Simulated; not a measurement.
Starting geometry of a relaxation: Cl2H4OSi2 (intended: SMILES Cl[SiH2]O[SiH2]Cl), every atom displaced at random, sigma 0.10 A.

```xyz
9

Cl     3.2572    -0.4556     0.4794
Si     1.2578     0.2235     0.2215
O      0.1827    -0.9972    -0.6273
Si    -1.3699    -0.3643    -0.4442
Cl    -2.0749    -0.6328     1.3883
H      1.0236     0.2782     1.8263
H      1.1558     1.5450    -0.3330
H     -1.2969     1.3216    -0.9269
H     -2.1354    -0.9185    -1.5841
```
Charge 0, spin multiplicity 1.

Calculation: PBE0/def2-TZVP, restricted.

After 31 energy evaluations the energy has fallen by 180.4 kJ/mol and the intended bonds are there. Against the start: Newly counted as bonds: Si4–H8 (1.76 → 1.48 Å). The end point (C2): very flat minimum (lowest mode 18 cm⁻¹; its symmetry is not resolved).

Final geometry:
```xyz
9

Cl     2.3820    -1.2896    -0.0451
Si     1.4281     0.4490     0.4724
O     -0.0295     0.5248    -0.2468
Si    -1.4413    -0.2100    -0.5851
Cl    -2.2575    -0.9940     1.1236
H      1.2749     0.4556     1.9413
H      2.2383     1.5794    -0.0203
H     -2.3704     0.8089    -1.1101
H     -1.2247    -1.3242    -1.5299
```

Bonds are judged by distance (1.2 times the sum of covalent radii, 1.32 for bridging hydrogen, 1.5 where pieces are held stiffly; atoms across a flat four-ring of two O, N, S or halogen bridges, and doubly bridged s-block atoms, are not joined).
